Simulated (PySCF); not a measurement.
GeH6Si, SMILES [SiH3][GeH3]. Heavy atoms are numbered as in [SiH3:1][GeH3:2]. Hydrogens are named by the atom that carries them.

Coordinates come from a PBE0-D3(BJ)/def2-TZVP optimisation.

Calculation: PBE/def2-TZVPD in PySCF.

Mulliken values depend strongly on the basis, most of all with diffuse functions as here. ESP charges are fitted to the potential on shells at 1.4 to 2.0 van der Waals radii. Atomic charges (e), one atom of each kind:

```
atom        meta-Löwdin    IAO  ESP fit  Mulliken
----------  -----------  -----  -------  --------
Si1 (SiH3)         0.21   0.28     0.13     -0.03
Ge2 (GeH3)         0.07   0.15     0.07     -0.19
H on Si1          -0.06  -0.09    -0.04      0.00
H on Ge2          -0.03  -0.06    -0.03      0.07
```
